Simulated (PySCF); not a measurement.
# Two-component Hartree-Fock for Lr(99+) (lawrencium, charge +99)

Start: [He] 2s2. Calculated with PySCF 2.14 in an uncontracted even-tempered set (16 s from 110 bohr⁻², ratio 2.4; 14 p from 150 bohr⁻², ratio 2.4; 5 d from 460 bohr⁻², ratio 2.6; 4 f from 690 bohr⁻², ratio 2.6): generalised Hartree-Fock with the X2C-1e Hamiltonian and a Gaussian nucleus; one run each with spin-orbit coupling (SO) switched off, then screened by Boettger's factors.

```json
{"spinor shell": "1s1/2", "electrons": "2", "ε, spin-free (eV)": "-169166.4", "ε, screened SO (eV)": "-169166.4", "weight of nominal j (screened SO)": "1.000", "rms radius, screened SO (bohr)": "0.0126"}
{"spinor shell": "2s1/2", "electrons": "2", "ε, spin-free (eV)": "-43253.0", "ε, screened SO (eV)": "-43253.0", "weight of nominal j (screened SO)": "1.000", "rms radius, screened SO (bohr)": "0.0499"}
```

| quantity | spin-free | screened SO |
| --- | --- | --- |
| E (hartree) | -15843.03107 | -15843.03107 |
| M_J | 0 | 0 |
| ⟨J²⟩ | 0.000 | 0.000 |
| ⟨L²⟩ | 0.000 | 0.000 |
| ⟨S²⟩ | 0.000 | 0.000 |

Breit and QED terms are absent; they matter most for the inner s and p1/2 levels.

Densities and radii are taken from the X2C orbitals without a picture-change correction, which distorts them close to the nucleus.

Without spin-orbit coupling the j labels of p, d and f shells carry no meaning; the spin-free column gives the mean over the occupied spinors of each nl shell.
